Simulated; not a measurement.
A nudged elastic band was laid between two geometries of CH4Cl2FIn (9 atoms, charge 0, multiplicity 1).

The calculation used RKS CAM-B3LYP-D4/def2-SVP.

```json
{"movable images": "5", "climbing image": "yes", "spring": "5.0 eV/Å²", "optimiser": "quadratic models (default)", "start path": "straight line", "force threshold": "0.05 eV/Å", "iteration limit": "60", "end points": "relaxed"}
```

Image 0:

```xyz
9
Properties=species:S:1:pos:R:3
In 0.150 -0.168 0.592
C 0.112 0.506 2.610
H -0.885 0.328 3.031
H 0.867 -0.045 3.185
H 0.343 1.579 2.638
Cl 1.880 -0.023 -0.974
Cl -1.908 -0.716 -0.559
F -0.121 -2.526 0.690
H -0.909 -2.401 0.158
```

Image 6:

```xyz
9
Properties=species:S:1:pos:R:3
In -0.058 -0.675 -0.282
C -0.038 -0.183 2.556
H -1.091 0.027 2.320
H 0.096 -0.101 3.643
H 0.626 0.560 2.085
Cl 1.578 0.855 -0.870
Cl -2.318 -0.275 -0.579
F 0.497 -2.465 0.230
H 0.236 -1.210 2.267
```

(1) Which bonds break or form, and what moves?

(2) Give the energies along the band, and the barrier.

(3) What is the geometry of the highest image?

Results:

(1) Bonds broken: In1–C2, F8–H9. Bonds formed: C2–H9. CH4Cl2FIn becomes CH4 + Cl2FIn.

(2) It converged. The highest image is number 4 of 0 to 6, 105.0 kJ/mol above the first end and 119.5 kJ/mol above the last; the last end lies 14.5 kJ/mol below the first. Another band between the same ends (5 images) ends at a top of the same energy, where a vibrational analysis finds 1 clearly imaginary mode. The orbitals stay closed-shell, which can raise the energy where a bond breaks towards radicals; this wasn't checked here.

```
image  path coordinate (Å)  energy (kJ/mol)  In1–C2 (Å)  F8–H9 (Å)  C2–H9 (Å)
    0                 0.00              0.0        2.13       0.96       3.94
    1                 1.09              4.6        2.12       0.95       3.69
    2                 2.17             27.9        2.14       0.93       3.34
    3                 3.26             37.3        2.15       0.94       2.44
    4                 4.34            105.0        2.34       1.19       1.41
    5                 5.13              1.1        2.77       1.89       1.11
    6                 5.93            -14.5        2.88       2.41       1.10
```

(3) 
```xyz
9
Properties=species:S:1:pos:R:3
In -0.126 -0.411 0.039
C -0.092 -0.036 2.344
H -1.141 0.255 2.492
H 0.196 -0.593 3.255
H 0.561 0.848 2.332
Cl 1.626 0.566 -1.129
Cl -2.254 -0.619 -0.864
F 0.490 -2.182 1.071
H 0.268 -1.295 1.831
```

Time of the run: 3.2 min on 4 threads of Arm Neoverse V2, on a shared host, peak memory 0.34 GiB.
